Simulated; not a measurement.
Trial structure: PH5, start shape: trigonal bipyramidal.

```xyz
6

P      0.0000     0.0000     0.0000
H      0.0000     0.0000     1.4327
H      0.0000     0.0000    -1.4327
H      1.4327     0.0000     0.0000
H     -0.7163     1.2407     0.0000
H     -0.7163    -1.2407     0.0000
```
Charge 0, spin multiplicity 1.

Level of theory: frozen-core CCSD(T)/6-31G, restricted.

After 5 energy evaluations the energy has fallen by 6.41 kcal/mol and the intended bonds are there, in a shape that is trigonal bipyramidal. The end point (D3h): minimum.

Final distances P1–H2 1.560 Å, P1–H3 1.560 Å, P1–H4 1.478 Å, P1–H5 1.478 Å, P1–H6 1.478 Å; angles at P1 90, 90, 90, 90, 90, 90, 120, 120, 120, 180°.

Bonds are judged by distance (1.2 times the sum of covalent radii, 1.32 for bridging hydrogen, 1.5 where pieces are held stiffly; atoms across a flat four-ring of two O, N, S or halogen bridges, and doubly bridged s-block atoms, are not joined).
